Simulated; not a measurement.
The numbers below are computed, except where a source is named.
All-electron atom: U69+ in [Ar] 3d5.

Code: a radial shooting solver on a logarithmic mesh with Libxc functionals. Model: scalar-relativistic Kohn-Sham, SCAN, spin-polarised, spherical densities, finite nucleus; open shells are filled with parallel spins first (spin-orbit coupling, left out, can overturn this in heavy ions); meta-GGA in the generalised Kohn-Sham scheme; Fermi nuclear charge, rms radius 5.8571 fm.

Energy parts (eV):
total: -622784.61
kinetic: 752085.61
electron-nucleus: -1441453.32
Hartree: 74154.19
exchange-correlation: -7571.09

Orbitals (lengths in bohr, moments of r in powers of bohr; <r^-3> diverges for s and p1/2):
| orbital | occ. | eigenvalue (eV) | <r^-3> | <r^2> |
|---|---|---|---|---|
| 1s up | 1 | -121278.0 | - | 0.0002619 |
| 1s down | 1 | -121276.7 | - | 0.0002619 |
| 2s up | 1 | -26857.44 | - | 0.003873 |
| 2s down | 1 | -26820.11 | - | 0.003865 |
| 2p up | 3 | -23197.60 | 47990 | 0.003449 |
| 2p down | 3 | -23164.81 | 48140 | 0.003439 |
| 3s up | 1 | -10150.29 | - | 0.02309 |
| 3s down | 1 | -10099.58 | - | 0.02320 |
| 3p up | 3 | -9104.108 | 12950 | 0.02412 |
| 3p down | 3 | -9054.841 | 12830 | 0.02425 |
| 3d up | 5 | -8301.718 | 1465 | 0.01942 |

The highest occupied level is 3d up at -8301.7 eV. Spin moment in Bohr magnetons: 5. Summed over all electrons, <r^2> = 0.3174 bohr^2, which gives a Langevin (diamagnetic) susceptibility term of -0.251 x 10^-6 cm^3/mol. The spin density at the nucleus is -260 e/bohr^3 (1s -85, 2s -1088, 3s 913). The electron density at the nucleus is 6.72e+06 e/bohr^3 (large components only). The density falls to 0.001 e/bohr^3 at r = 0.49 bohr.

Empty levels of this run are not shown, since the potential may be unsettled where no density lies.

Timing: the run behind this needed 0.16 s on one thread (processor not recorded).
